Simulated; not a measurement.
Nudged elastic band run: BFH3NO

input.yaml

```yaml
crystal:
  periodic: [false, false, false]
  atoms:
    - { symbol: "N", position_ang: [-0.530987, 0.751044, -0.03078] }
    - { symbol: B, position_ang: [0.038516, -0.504528, -0.28784] }
    - { symbol: O, position_ang: [1.104464, -1.047498, 0.358981] }
    - { symbol: F, position_ang: [-0.499885, -1.254341, -1.253048] }
    - { symbol: H, position_ang: [-1.330525, 1.077447, -0.56515] }
    - { symbol: H, position_ang: [-0.206629, 1.402372, 0.675214] }
    - { symbol: H, position_ang: [1.486245, -0.492496, 1.056923] }
basis:
  gaussian: { orbitals: def2-TZVP }
hamiltonian:
  xc: lda
neb:
  order_check: false
  images: 7
  f_tol: 0.05
  max_iterations: 60
  final_atoms:
    - { symbol: "N", position_ang: [-0.65491364, 0.84378045, -0.08746689] }
    - { symbol: B, position_ang: [0.0991219, -0.3290045, -0.12234531] }
    - { symbol: O, position_ang: [1.14552771, -0.5162466, 0.7274027] }
    - { symbol: F, position_ang: [-0.2143629, -1.28901149, -1.01056046] }
    - { symbol: H, position_ang: [-0.45574133, 1.59470811, 0.5646631] }
    - { symbol: H, position_ang: [-1.43854334, 1.00302566, -0.71076596] }
    - { symbol: H, position_ang: [1.58011058, -1.37525163, 0.59337281] }
  initial_path:
    images:
      - { positions_ang: [[-0.530987, 0.751044, -0.03078], [0.038516, -0.504528, -0.28784], [1.104464, -1.047498, 0.358981], [-0.499885, -1.254341, -1.253048], [-1.330525, 1.077447, -0.56515], [-0.206629, 1.402372, 0.675214], [1.486245, -0.492496, 1.056923]] }
      - { positions_ang: [[-0.55528017, 0.77843981, -0.0187447], [0.00735632, -0.50301099, -0.23708591], [1.08873001, -0.99727688, 0.44928814], [-0.52269694, -1.30639592, -1.18122537], [-1.03822446, 1.19312113, -0.59736994], [-0.504015, 1.28970095, 0.70149403], [1.58532924, -0.5225781, 0.83794374]] }
      - { positions_ang: [[-0.57957334, 0.80583561, -0.0067094], [-0.02380336, -0.50149398, -0.18633182], [1.07299603, -0.94705575, 0.53959528], [-0.54550888, -1.35845084, -1.10940274], [-0.74592393, 1.30879526, -0.62958987], [-0.80140099, 1.17702991, 0.72777406], [1.68441347, -0.55266021, 0.61896449]] }
      - { positions_ang: [[-0.60386651, 0.83323142, 0.0053259], [-0.05496304, -0.49997697, -0.13557773], [1.05726204, -0.89683463, 0.62990242], [-0.56832082, -1.41050577, -1.03758011], [-0.45362339, 1.42446939, -0.66180981], [-1.09878699, 1.06435886, 0.75405409], [1.78349771, -0.58274231, 0.39998523]] }
      - { positions_ang: [[-0.62815968, 0.86062723, 0.0173612], [-0.08612273, -0.49845995, -0.08482363], [1.04152806, -0.84661351, 0.72020956], [-0.59113277, -1.46256069, -0.96575748], [-0.16132285, 1.54014352, -0.69402974], [-1.39617299, 0.95168782, 0.78033413], [1.88258195, -0.61282442, 0.18100597]] }
      - { positions_ang: [[-0.63484817, 0.85641553, -0.00884582], [-0.03981157, -0.45609609, -0.09420405], [1.06752797, -0.76402178, 0.72200785], [-0.4969403, -1.41917339, -0.97695822], [-0.23492747, 1.55378467, -0.37935653], [-1.40676558, 0.96452228, 0.4075591], [1.80696411, -0.80343122, 0.28409768]] }
      - { positions_ang: [[-0.64153666, 0.85220384, -0.03505285], [0.00649959, -0.41373223, -0.10358447], [1.09352789, -0.68143005, 0.72380613], [-0.40274783, -1.37578609, -0.98815897], [-0.30853209, 1.56742582, -0.06468332], [-1.41735817, 0.97735674, 0.03478408], [1.73134627, -0.99403802, 0.38718939]] }
      - { positions_ang: [[-0.64822515, 0.84799214, -0.06125987], [0.05281075, -0.37136836, -0.11296489], [1.1195278, -0.59883832, 0.72560442], [-0.30855536, -1.33239879, -0.99935972], [-0.38213671, 1.58106697, 0.24998989], [-1.42795075, 0.9901912, -0.33799094], [1.65572842, -1.18464483, 0.4902811]] }
      - { positions_ang: [[-0.65491364, 0.84378045, -0.08746689], [0.0991219, -0.3290045, -0.12234531], [1.14552771, -0.5162466, 0.7274027], [-0.2143629, -1.28901149, -1.01056046], [-0.45574133, 1.59470811, 0.5646631], [-1.43854334, 1.00302566, -0.71076596], [1.58011058, -1.37525163, 0.59337281]] }
```

Launched with:

```bash
$ dft run input.yaml --threads 2 --pin off --max-ram 3072MiB --backend cpu --events-out ev --progress --plain --runs-dir out
```

Output, in part (warnings, iteration lines, the closing report on the highest movable image, with atoms numbered from 0):

```
NEB end point (image 0): max|allowed force component| = 8.631e-3 eV/Å (the criterion of neb.relax_end_points is 1.000e-2)
NEB end point (image 8): max|allowed force component| = 1.048e-2 eV/Å (the criterion of neb.relax_end_points is 1.000e-2)
NEB iter   1: max|band force component| = 2.516e1 eV/Å  barrier→ = 5.7578 eV  barrier← = 5.8537 eV  Δτ_max = 0.2000 Å  (250 SCF iters)
NEB iter   2: max|band force component| = 1.736e0 eV/Å  barrier→ = 1.4016 eV  barrier← = 1.4976 eV  Δτ_max = 0.1959 Å  (256 SCF iters)
NEB iter   3: max|band force component| = 1.855e0 eV/Å  barrier→ = 1.4879 eV  barrier← = 1.5839 eV  Δτ_max = 0.1003 Å  (229 SCF iters)
NEB iter   4: max|band force component| = 8.029e-1 eV/Å  barrier→ = 1.1992 eV  barrier← = 1.2951 eV  Δτ_max = 0.1246 Å  (217 SCF iters)
NEB iter   5: max|band force component| = 7.429e-1 eV/Å  barrier→ = 1.2024 eV  barrier← = 1.2983 eV  Δτ_max = 0.1439 Å  (208 SCF iters)
NEB iter   6: max|band force component| = 6.750e-1 eV/Å  barrier→ = 1.1648 eV  barrier← = 1.2608 eV  Δτ_max = 0.2000 Å  (212 SCF iters)
NEB iter   7: max|band force component| = 6.312e-1 eV/Å  barrier→ = 0.8550 eV  barrier← = 0.9509 eV  Δτ_max = 0.2000 Å  (220 SCF iters)
NEB iter   8: max|band force component| = 1.002e0 eV/Å  barrier→ = 0.6149 eV  barrier← = 0.7109 eV  Δτ_max = 0.0993 Å  (224 SCF iters)
NEB iter   9: max|band force component| = 5.356e-1 eV/Å  barrier→ = 0.6107 eV  barrier← = 0.7067 eV  Δτ_max = 0.1012 Å  (222 SCF iters)
NEB iter  10: max|band force component| = 5.169e-1 eV/Å  barrier→ = 0.6079 eV  barrier← = 0.7038 eV  Δτ_max = 0.0980 Å  (211 SCF iters)
NEB iter  11: max|band force component| = 8.744e-1 eV/Å  barrier→ = 0.6124 eV  barrier← = 0.7084 eV  Δτ_max = 0.0499 Å  (216 SCF iters)
NEB iter  12: max|band force component| = 3.624e-1 eV/Å  barrier→ = 0.6125 eV  barrier← = 0.7084 eV  CI = image 5  Δτ_max = 0.0988 Å  (211 SCF iters)
NEB iter  13: max|band force component| = 3.091e-1 eV/Å  barrier→ = 0.6133 eV  barrier← = 0.7093 eV  CI = image 5  Δτ_max = 0.0977 Å  (212 SCF iters)
NEB iter  14: max|band force component| = 3.421e-1 eV/Å  barrier→ = 0.6133 eV  barrier← = 0.7092 eV  CI = image 5  Δτ_max = 0.0204 Å  (216 SCF iters)
NEB iter  15: max|band force component| = 2.019e-1 eV/Å  barrier→ = 0.6133 eV  barrier← = 0.7092 eV  CI = image 5  Δτ_max = 0.0312 Å  (222 SCF iters)
NEB iter  16: max|band force component| = 6.274e-2 eV/Å  barrier→ = 0.6133 eV  barrier← = 0.7092 eV  CI = image 5  Δτ_max = 0.0042 Å  (223 SCF iters)
NEB iter  17: max|band force component| = 2.519e-2 eV/Å  barrier→ = 0.6133 eV  barrier← = 0.7092 eV  CI = image 5  Δτ_max = 0.0000 Å  (523 SCF iters)
Total energy: -6934.05016086 eV, -254.8216433437 hartree
Atom 0 at    -0.844841     0.782233    -0.180108 Å, force    -0.000028     0.000021     0.000181 eV/Å
Atom 1 at     0.038802    -0.355373    -0.185039 Å, force    -0.000214    -0.000319    -0.000454 eV/Å
Atom 2 at     1.147367    -0.438211     0.589772 Å, force     0.000175    -0.000214    -0.000024 eV/Å
Atom 3 at    -0.224275    -1.395878    -0.984814 Å, force     0.000089     0.000347     0.000291 eV/Å
Atom 4 at    -0.400017     1.655058    -0.471767 Å, force     0.000039    -0.000023    -0.000008 eV/Å
Atom 5 at    -1.287587     0.960399     0.723770 Å, force    -0.000035     0.000017    -0.000083 eV/Å
Atom 6 at     1.631751    -1.276228     0.462485 Å, force    -0.000025     0.000172     0.000097 eV/Å
Dipole moment:     0.232301     0.084400     0.221498 e Å
```

The run converged. The profile has 2 maxima (images 1, 5) with wells between them (image 3): this band takes more than one step, which may be the mechanism or a detour left from its start path. A structure lower than the first end lies on the path between it and the top, so the climb from that side starts below the end, which may itself be a saddle point or a shallow side well. A vibrational analysis at the climbing image gives one clearly imaginary mode, 484i cm⁻¹: a first-order saddle point.

Final band (atoms are numbered from 1 in the order of the input):

| image | path coordinate (Å) | energy (kcal/mol) | height of N1 over the plane of its neighbours (Å) |
| --- | --- | --- | --- |
| 0 | 0.00 | 0.0 | 0.00 |
| 1 | 0.63 | 4.1 | 0.05 |
| 2 | 1.27 | 2.0 | 0.00 |
| 3 | 1.90 | -0.3 | -0.11 |
| 4 | 2.53 | 8.6 | -0.26 |
| 5 | 3.17 | 14.1 | -0.34 |
| 6 | 3.71 | 9.9 | -0.28 |
| 7 | 4.25 | 1.8 | -0.16 |
| 8 | 4.80 | -2.2 | 0.00 |

Run time: 120 s on 2 threads of Arm Neoverse V1, on a shared host, peak memory 0.2 GiB.
